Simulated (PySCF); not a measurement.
CH, charge +1, singlet, at a GFN2-xTB geometry (a state made from the parent by changing its charge); CCSD/6-31G* (PySCF).

A correct input:

Input for PySCF:
```python
from pyscf import gto, scf, cc

mol = gto.M(
    atom='''
C    -0.000000   -0.000000   -0.171462
H     0.000000    0.000000    1.028772
''',
    basis='6-31g*',
    charge=1,
    spin=0,
    verbose=4,
)

mf = scf.RHF(mol)
mf.kernel()

mycc = cc.CCSD(mf)
mycc.kernel()
print('E(CCSD) = %.10f' % mycc.e_tot)
```

It converges to -37.98825 Eh.

Edit:
```diff
     spin=0,
+    max_memory=4,
 )
```

Q: What does the program do after this edit?

A: max_memory was typed in GB, but PySCF reads MB. The program accepts it and gives the same energy as the correct input, -37.98825 Eh, so here the slip does no harm.

Edit:
```diff
     atom='''
-C    -0.000000   -0.000000   -0.171462
-H     0.000000    0.000000    1.028772
+C    -0,00000000   -0.00000000   -0.17146200
+H     0.00000000    0.00000000    1.02877202
 ''',
```

Q: What happens when this is run?

A: A coordinate of atom 1 has a decimal comma. The run ends without an error, but with the wrong result: -37.98409 Eh against -37.98825 Eh for the correct input (2.61 kcal/mol). Signs: nuclear repulsion 3.09 Eh in place of 2.65 Eh.

Edit:
```diff
 mycc = cc.CCSD(mf)
+mycc.max_cycle = 3
 mycc.kernel()
```

Q: What does the program do after this edit?

A: mycc.max_cycle is too small. The run doesn't converge: `CCSD not converged`.

Edit:
```diff
     atom='''
-C    -0.000000   -0.000000   -0.171462
-H     0.000000    0.000000    1.028772
+C    -0.00000000   -0.00000000   -0.17146200
 ''',
```

Q: What happens when this is run?

A: The line of atom 2 (H) was lost. The program stops before any SCF cycle: `RuntimeError: Electron number 5 and spin 0 are not consistent`.
